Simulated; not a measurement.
Results of a calculation; reference values are marked as such.
All-electron atom: Np70+ in [Ar] 3d4 6f1 (not the ground configuration).

Level of theory: Dirac Kohn-Sham, PBE, spin-unpolarised, spherical densities, point nucleus; open shells are shared between the two j in proportion to 2j + 1 (a radial shooting solver on a logarithmic mesh with Libxc functionals).

Energy parts (hartree):
total: -23353.0049
kinetic: 29889.4248
electron-nucleus: -55651.9780
Hartree: 2688.3732
exchange-correlation: -278.8249

Orbitals (lengths in bohr, moments of r in powers of bohr):
1s1/2: occ. 2; eigenvalue (hartree) -4575.593; <r^4> 1.841e-07
2s1/2: occ. 2; eigenvalue (hartree) -1018.891; <r^4> 0.00002420
2p1/2: occ. 2; eigenvalue (hartree) -991.3314; <r^4> 0.00001378
2p3/2: occ. 4; eigenvalue (hartree) -841.0967; <r^4> 0.00002619
3s1/2: occ. 2; eigenvalue (hartree) -386.6540; <r^4> 0.0007319
3p1/2: occ. 2; eigenvalue (hartree) -375.5578; <r^4> 0.0006052
3p3/2: occ. 4; eigenvalue (hartree) -337.0178; <r^4> 0.0009275
3d3/2: occ. 1.6; eigenvalue (hartree) -321.8257; <r^4> 0.0005447
3d5/2: occ. 2.4; eigenvalue (hartree) -313.6697; <r^4> 0.0006150
6f5/2: occ. 0.428571; eigenvalue (hartree) -71.67236; <r^4> 0.3151
6f7/2: occ. 0.571429; eigenvalue (hartree) -71.32112; <r^4> 0.3219

The highest occupied level is 6f7/2 at -1940.7 eV. Summed over all electrons, <r^2> = 0.7696 bohr^2, which gives a Langevin (diamagnetic) susceptibility term of -0.61 x 10^-6 cm^3/mol.

The run behind this needed 0.12 s on one thread (processor not recorded).
